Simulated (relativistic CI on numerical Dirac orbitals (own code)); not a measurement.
**Electric-dipole transitions in Ra³¹⁺**

Computed by Dirac-Coulomb-Breit CI, separate exchange-only KLI orbitals for each configuration, model QED, unscaled Slater integrals (own radial code, finite nucleus).

CI space (outside the closed core [Ar] 3d10): 4s2 4p6 4d10 4f11, 4s2 4p6 4d10 4f10 5s, 4s2 4p6 4d9 4f12, 4s2 4p6 4d10 4f9 5s2, 4s2 4p6 4d10 4f10 5p, 4s2 4p6 4d8 4f13, 4s2 4p5 4d10 4f12, 4s2 4p6 4d10 4f10 5d, 4s 4p6 4d10 4f12, 4s2 4p4 4d10 4f13, 4s2 4p5 4d9 4f13, 4p6 4d10 4f13, 4s 4p6 4d9 4f13, 4s 4p6 4d10 4f11 5s, 4s 4p5 4d10 4f13, 4s 4p6 4d10 4f11 6s. Levels of other configurations are missing.

| λ vac (Å) | Lower | Upper | A (s⁻¹) | log gf | S velocity/length |
| --- | --- | --- | --- | --- | --- |
| 67.518 | 4s2 4p6 4d10 4f11 2G°_9/2 [2] | 4s2 4p6 4d10 4f10 5s 2H_11/2 [175] | 3.82e+04 | -6.50 | 1.85 |
| 67.545 | 4s2 4p6 4d10 4f11 4I°_13/2 [5] | 4s2 4p6 4d10 4f10 5s 2L_15/2 [199] | 5.45e+04 | -6.22 | 3.52 |
| 67.667 | 4s2 4p6 4d10 4f11 2G°_9/2 [2] | 4s2 4p6 4d10 4f10 5s 4G_7/2 [171] | 1.03e+05 | -6.25 | 2.22 |
| 67.999 | 4s2 4p6 4d10 4f11 4I°_15/2 [1] | 4s2 4p6 4d10 4f10 5s 4K_13/2 [139] | 8.96e+04 | -6.06 | 3.44 |
| 68.396 | 4s2 4p6 4d10 4f11 2P°_3/2 [4] | 4s2 4p6 4d10 4f10 5s 2D_3/2 [173] | 1.01e+05 | -6.55 | 1.59 |
| 68.930 | 4s2 4p6 4d10 4f11 4I°_15/2 [1] | 4s2 4p6 4d10 4f10 5s 4M_17/2 [126] | 1.78e+04 | -6.64 | 0.22 |
| 69.544 | 4s2 4p6 4d10 4f11 4I°_13/2 [5] | 4s2 4p6 4d10 4f10 5s 2I_11/2 [161] | 4.00e+04 | -6.46 | 4.99 |
| 70.052 | 4s2 4p6 4d10 4f11 2H°_9/2 [7] | 4s2 4p6 4d10 4f10 5s 4H_7/2 [178] | 4.69e+05 | -5.56 | 1.67 |
| 70.237 | 4s2 4p6 4d10 4f11 2P°_3/2 [4] | 4s2 4p6 4d10 4f10 5s 4F_3/2 [145] | 2.53e+05 | -6.13 | 1.63 |
| 70.367 | 4s2 4p6 4d10 4f11 2K°_15/2 [12] | 4s2 4p6 4d10 4f10 5s 2I_13/2 [189] | 1.61e+05 | -5.78 | 1.37 |
| 70.764 | 4s2 4p6 4d10 4f11 2G°_9/2 [2] | 4s2 4p6 4d10 4f10 5s 4G_9/2 [121] | 1.09e+05 | -6.09 | 4.90 |
| 70.767 | 4s2 4p6 4d10 4f11 2H°_11/2 [3] | 4s2 4p6 4d10 4f10 5s 4H_9/2 [132] | 9.37e+04 | -6.15 | 2.46 |
| 72.193 | 4s2 4p6 4d10 4f11 4G°_9/2 [13] | 4s2 4p6 4d10 4f10 5s 4H_9/2 [169] | 2.84e+05 | -5.65 | 3.34 |
| 72.507 | 4s2 4p6 4d10 4f11 2H°_11/2 [3] | 4s2 4p6 4d10 4f10 5s 4G_9/2 [101] | 3.94e+04 | -6.51 | 3.22 |
| 72.702 | 4s2 4p6 4d10 4f11 2G°_9/2 [2] | 4s2 4p6 4d10 4f10 5s 4H_11/2 [91] | 1.85e+05 | -5.75 | 0.46 |
| 73.198 | 4s2 4p6 4d10 4f11 2D°_5/2 [6] | 4s2 4p6 4d10 4f10 5s 2G_7/2 [125] | 2.19e+05 | -5.85 | 3.69 |
| 73.740 | 4s2 4p6 4d10 4f11 2G°_9/2 [2] | 4s2 4p6 4d10 4f10 5s 4F_7/2 [81] | 9.47e+04 | -6.21 | 2.63 |
| 73.880 | 4s2 4p6 4d10 4f11 2G°_9/2 [2] | 4s2 4p6 4d10 4f10 5s 6D_9/2 [79] | 4.66e+04 | -6.42 | 2.25 |
| 74.974 | 4s2 4p6 4d10 4f11 2I°_13/2 [28] | 4s2 4p6 4d10 4f10 5s 2I_13/2 [185] | 1.95e+05 | -5.64 | 0.47 |
| 75.382 | 4s2 4p6 4d10 4f11 2K°_15/2 [12] | 4s2 4p6 4d10 4f10 5s 4I_15/2 [117] | 2.61e+05 | -5.45 | 1.70 |
| 75.695 | 4s2 4p6 4d10 4f11 2L°_15/2 [30] | 4s2 4p6 4d10 4f10 5s 2L_17/2 [198] | 3.10e+05 | -5.32 | 1.07 |
| 75.732 | 4s2 4p6 4d10 4f11 2P°_3/2 [4] | 4s2 4p6 4d10 4f10 5s 4F_5/2 [72] | 3.94e+04 | -6.69 | 0.47 |
| 75.839 | 4s2 4p6 4d10 4f11 2P°_3/2 [4] | 4s2 4p6 4d10 4f10 5s 4F_5/2 [70] | 7.47e+04 | -6.41 | 0.54 |
| 75.996 | 4s2 4p6 4d10 4f11 2K°_15/2 [12] | 4s2 4p6 4d10 4f10 5s 4K_17/2 [107] | 1.21e+05 | -5.73 | 4.64 |
| 76.085 | 4s2 4p6 4d10 4f11 2H°_11/2 [3] | 4s2 4p6 4d10 4f10 5s 4G_9/2 [63] | 3.79e+04 | -6.48 | 2.00 |
| 79.439 | 4s2 4p6 4d10 4f11 2K°_15/2 [12] | 4s2 4p6 4d10 4f10 5s 2L_17/2 [73] | 1.80e+05 | -5.51 | 1.31 |

Terms are leading LS components. Brackets give the number of a level in order of energy, since labels repeat. The list gives strong lines, with weight on those to low levels, among the lowest 200 of 2848 levels, so that lines to higher ones, which can be the strongest, are missing. Levels whose partners in the same complex of configurations lie outside the list can be far off, and so can their lines. Rates are taken at the computed energies, electric ones in the length gauge. A velocity-to-length ratio far from 1 marks an uncertain rate.

At this charge energies of transitions that change n are usually good to better than 1 %, and those within a shell (Δn = 0) to a few per cent. Terms inside the open d or f shell come out 10 to 20 % too wide with unscaled integrals.

LS names give the leading component of a level, which can be under half, so a name can repeat, a term be missing and a line seem to break the LS rules.

Timing: the calculation behind this took 1.6 s of wall time on one thread (processor not recorded).
